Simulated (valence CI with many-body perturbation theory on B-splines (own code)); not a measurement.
Sensitivity of CI+MBPT for Es LX

Calculated by valence CI with perturbative core correlation (CI+MBPT): four valence electrons over a frozen Dirac-Fock core [Kr], a basis of 6 s, 6 p, 5 d, 5 f, 1 g functions for each j, with the one-electron correlation potential Σ1 (screened to all orders), the two-electron term Σ2, the three-electron term Σ3, Breit, model QED; selected single and double excitations, second order for the rest, scaled by the run's own slope (own B-spline code, finite nucleus).

The last digits are not significant, and no measured levels were compared; by estimate large intervals hold to a few tenths of a per cent, small ones and those within an open d or f shell to about a per cent. The list stops below the first excitations out of the core. Only levels of the ground parity were solved; by the run's estimate the other parity begins above the list, which can be wrong where configurations are misplaced.

The reference run has the lowest level (4d3/2^4) J=0 and an ionisation energy of 3867.33 eV. Its largest variational space holds 8615 state functions.

Levels are named by their leading jj configuration (3d3/2^4 stands for four electrons in 3d with j = 3/2), which in mixed levels can hold well under half, so a name can repeat and another be missing. Letters in brackets count levels of one name in rising energy.

Changed runs:
A. core polarisation of operators on → off
B. highest l with Σ1, explicit Σ2 and valence Breit (higher l get mean screening factors) 3 → 1
C. QED terms on → off
D. correlating orbitals by l 3 3 3 3 1 → 2 2 1 1 0; natural orbitals for correlation on → off (bad on purpose)

Excitation energies of the reference run in cm⁻¹, and shifts in cm⁻¹:

| Level | Reference | A | B | C | D |
| --- | --- | --- | --- | --- | --- |
| (4d3/2^3 4d5/2) J=1 | 640299 | 0 | -2378 | -1575 | -623 |
| (4d3/2^3 4d5/2) J=4 | 700828 | 0 | +1943 | -1575 | -16 |
| (4d3/2^3 4d5/2) J=2 | 718022 | 0 | -2079 | -1588 | +366 |
| (4d3/2^3 4d5/2) J=3 | 731578 | 0 | -1785 | -1583 | +407 |
| (4d3/2^2 4d5/2^2) J=2 [a] | 1319860 | 0 | -4912 | -3139 | -639 |
| (4d3/2^2 4d5/2^2) J=0 [a] | 1323120 | 0 | -6259 | -3149 | -827 |
| (4d3/2^2 4d5/2^2) J=4 [a] | 1340310 | 0 | -1247 | -3153 | -612 |
| (4d3/2^2 4d5/2^2) J=3 [a] | 1347100 | 0 | -3702 | -3155 | -489 |
| (4d3/2^2 4d5/2^2) J=5 | 1366490 | 0 | +1206 | -3149 | -310 |
| (4d3/2^2 4d5/2^2) J=6 | 1383750 | 0 | +4530 | -3151 | -150 |
| (4d3/2^2 4d5/2^2) J=1 | 1391130 | 0 | -5777 | -3158 | +218 |
| (4d3/2^2 4d5/2^2) J=3 [b] | 1401730 | 0 | -3415 | -3145 | +328 |
| Ionisation energy (eV) | 3867.33 | 0 | +2.40 | -0.24 | -0.22 |

No effect on these energies: A.

Time and hardware: 5 timed runs behind this took 30 to 53 s of wall time each (median 49 s), on one thread of Arm Neoverse N1. The hosts were shared with other jobs.
